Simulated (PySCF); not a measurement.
**A single-point calculation**

[Bi(OCH3)2]+ (singlet). PySCF 2.14.0, RKS PBE0, Bi def2-SVP with ECP60, O def2-SVP, C def2-SVP, H def2-SVP; non-relativistic Hamiltonian with scalar-relativistic core potentials where named; density fitting; no spin-orbit coupling. The geometry is an unrelaxed template.

```python
mol = gto.M(atom='''
Bi     0.00000     0.00000     0.00000
O      1.76350     0.00000     0.78920
C      3.05050     0.00000     1.36520
H      3.80180     0.00000     0.57550
H      3.17220     0.89000     1.98260
H      3.17220    -0.89000     1.98260
O     -1.76350     0.00000     0.78920
C     -3.05050     0.00000     1.36520
H     -3.80180     0.00000     0.57550
H     -3.17220    -0.89000     1.98260
H     -3.17220     0.89000     1.98260''',
    basis={'Bi': 'def2-SVP', 'O': 'def2-SVP', 'C': 'def2-SVP', 'H': 'def2-SVP'},
    ecp={'Bi': 'def2-SVP'},
    charge=1, spin=0)
mf = dft.RKS(mol, xc='PBE0')
mf.grids.atom_grid = (50, 194)
mf = mf.density_fit()  # fitting sets: Bi def2-universal-JKFIT, O def2-universal-JKFIT, C def2-universal-JKFIT, H def2-universal-JKFIT
mf.conv_tol = 1e-08; mf.max_cycle = 55
mf.kernel(dm0)  # dm0: free metal ions and neutral atoms
```

Run from Python with OMP_NUM_THREADS=2; the lines above give its settings. Where DIIS fails, smearing, a level shift and second-order steps follow.
It took 2.9 s on 2 threads of Arm Neoverse V2, with other jobs on the host, peak memory 0.68 GiB.

(1) Where do the frontier levels lie, over both spins?

(2) What are the Mulliken charges and spins?

Results:

(1) HOMO -12.83 eV, LUMO -8.13 eV. 

(2) 
```csv
atom,charge (e),spin (e)
Bi1,1.432,0.000
O2,-0.607,0.000
C3,0.134,0.000
H4,0.085,0.000
H5,0.086,0.000
H6,0.086,0.000
O7,-0.607,0.000
C8,0.134,0.000
H9,0.085,0.000
H10,0.086,0.000
H11,0.086,0.000
```
